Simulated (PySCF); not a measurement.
In(H)2(OH)(NH3) (H6InNO), SMILES N.[OH][InH2] (of its parts, which are bonded in the computed structure), neutral, multiplicity 1. Coordinates come from a PBE0-D3(BJ)/def2-SVP optimisation. The def2 effective core potentials stand for the cores of In; spin–orbit coupling is left out.

Computed with PySCF with PBE0-D3(BJ)/def2-SVP.

Harmonic wavenumbers (cm⁻¹): 140, 206, 254, 293, 313, 398, 539, 564, 575, 595, 671, 741, 1126, 1597, 1653, 1777, 1800, 3365, 3590, 3661, 3921. Rotational constants (GHz): 7.249, 5.213, 3.298; symmetry number 1.

Q: Work out the zero-point energy and the ideal-gas rigid-rotor harmonic-oscillator thermochemistry at 298.15 K and 1 atm.

A: ZPE = ½ Σ hcν = ½ × 27778 cm⁻¹ = 166.15 kJ/mol. H − E(el) = 186.06 kJ/mol. Entropy in J/(mol K): translation 171.31, rotation 106.10, vibration 54.70, total 332.11. G − E(el) = 87.04 kJ/mol. Cp = 103.38 J/(mol K). Modes under 150 cm⁻¹ make the vibrational entropy uncertain.
